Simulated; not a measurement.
Starting geometry of a relaxation: Ga2O3, start arrangement: zigzag chain, atoms in the order Ga-Ga-O-O-O.

```xyz
5

Ga    -0.3451     0.0000    -3.0021
Ga     0.5176     0.0000    -1.5011
O     -0.3451     0.0000     0.0000
O      0.5176     0.0000     1.5011
O     -0.3451     0.0000     3.0021
```
Charge 0, spin multiplicity 1.

Task: Describe the outcome of relaxing it with PBE-D3(BJ)/def2-TZVP, restricted.

Result: After 24 energy evaluations the energy has fallen by 193.8 kcal/mol and it ends as a complex of Ga2O + O2 (closest contact O3···O4 1.9 Å). Against the start: Newly counted as bonds: O4–O5 (1.73 → 1.23 Å). The end point (Cs): minimum.

Final geometry:
```xyz
5

Ga     0.0403    -0.0103    -3.9907
Ga    -0.2124     0.0100    -1.2764
O     -0.5652     0.0065     0.4245
O      0.6622     0.0120     1.8792
O      0.0749    -0.0182     2.9634
```

Another start of this set ends 110.1 kcal/mol lower at this level (a bent chain O–Ga–O–Ga–O; C2v). The multiplicity was held at 1; other spin states were not compared, and one may lie lower. Bonds are judged by distance (1.2 times the sum of covalent radii, 1.32 for bridging hydrogen, 1.5 where pieces are held stiffly; atoms across a flat four-ring of two O, N, S or halogen bridges, and doubly bridged s-block atoms, are not joined).
